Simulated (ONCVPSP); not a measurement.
tungsten (W) ONCV: all-electron and pseudo phase curves

tungsten (W), optimised norm-conserving Vanderbilt (ONCV), made with ONCVPSP 4.0.1 (PBE, scalar-relativistic). Core [Kr] 4d10 4f14, reference 5s2 5p6 5d4 6s1 (charge +1). Waves: 5s+6s: rc 1.55 bohr, ncon 4, nbas 7, qcut 7.5 1/bohr, 2 projectors; 5p: rc 1.95 bohr, ncon 4, nbas 7, qcut 7.8 1/bohr, 2 projectors, debl 1.8 Ha; 5d: rc 2.60 bohr, ncon 4, nbas 9, qcut 6.7 1/bohr, 2 projectors, debl 3.4 Ha. Local part: polynomial inside 1.00 bohr (lpopt 5, dvloc0 0 Ha). Core correction: none.

In the p channel the program set the typed energies aside and used -1.864, 0.250 Ha.

The phase is arctan(r·R′/R) of the radial function R(r), unwrapped; energies in Ha, scanned from -5 to 5 Ha. A pole is an energy at which the radial function vanishes at the test radius. The pseudo phase is shifted by a multiple of π to meet the all-electron one at the reference energy, and phase errors are pseudo minus all-electron; the curves can meet again beyond the range given. Levels narrower than the energy grid can be missing from the lists of poles.

| channel | radius (bohr) | reference energy (Ha) | poles, all-electron | poles, pseudo | unbroken range about the reference energy with phases within 0.05 rad | phase error 1 Ha above the reference energy (rad) |
| --- | --- | --- | --- | --- | --- | --- |
| s | 1.57 | -0.45 | -2.39 | -2.39 | the whole range | +0.001 |
| p | 1.98 | -1.86 | -1.51, 4.97 | -1.51, 4.71 | the whole range | -0.000 |
| d | 2.63 | -0.43 | -0.14, 3.06 | -0.14, 3.06 | below 4.8 | +0.002 |

Note: ghosts flagged at negative energy: d at -5277.4 eV; GHOST(+) flagged for s at 4.1 eV, p at 173.0 eV. A true bound ghost makes a file unfit for plane-wave use.

Phases in the d channel:

```json
{"E (Ha)": "-4.96", "all-electron": "1.428", "pseudo": "1.428"}
{"E (Ha)": "-4.48", "all-electron": "1.419", "pseudo": "1.419"}
{"E (Ha)": "-4.00", "all-electron": "1.407", "pseudo": "1.407"}
{"E (Ha)": "-3.52", "all-electron": "1.393", "pseudo": "1.393"}
{"E (Ha)": "-3.04", "all-electron": "1.375", "pseudo": "1.375"}
{"E (Ha)": "-2.56", "all-electron": "1.349", "pseudo": "1.349"}
{"E (Ha)": "-2.08", "all-electron": "1.311", "pseudo": "1.311"}
{"E (Ha)": "-1.60", "all-electron": "1.243", "pseudo": "1.243"}
{"E (Ha)": "-1.12", "all-electron": "1.072", "pseudo": "1.073"}
{"E (Ha)": "-0.64", "all-electron": "-0.209", "pseudo": "-0.209"}
{"E (Ha)": "-0.16", "all-electron": "-1.556", "pseudo": "-1.556"}
{"E (Ha)": "0.32", "all-electron": "-1.843", "pseudo": "-1.842"}
{"E (Ha)": "0.80", "all-electron": "-2.432", "pseudo": "-2.425"}
{"E (Ha)": "1.28", "all-electron": "-4.048", "pseudo": "-4.043"}
{"E (Ha)": "1.76", "all-electron": "-4.469", "pseudo": "-4.468"}
{"E (Ha)": "2.24", "all-electron": "-4.601", "pseudo": "-4.601"}
{"E (Ha)": "2.72", "all-electron": "-4.673", "pseudo": "-4.673"}
{"E (Ha)": "3.20", "all-electron": "-4.728", "pseudo": "-4.727"}
{"E (Ha)": "3.68", "all-electron": "-4.781", "pseudo": "-4.780"}
{"E (Ha)": "4.16", "all-electron": "-4.853", "pseudo": "-4.850"}
{"E (Ha)": "4.64", "all-electron": "-5.002", "pseudo": "-4.986"}
```

Timing: the ONCVPSP run behind this took 4.2 s (wall time) on one thread (processor not recorded).
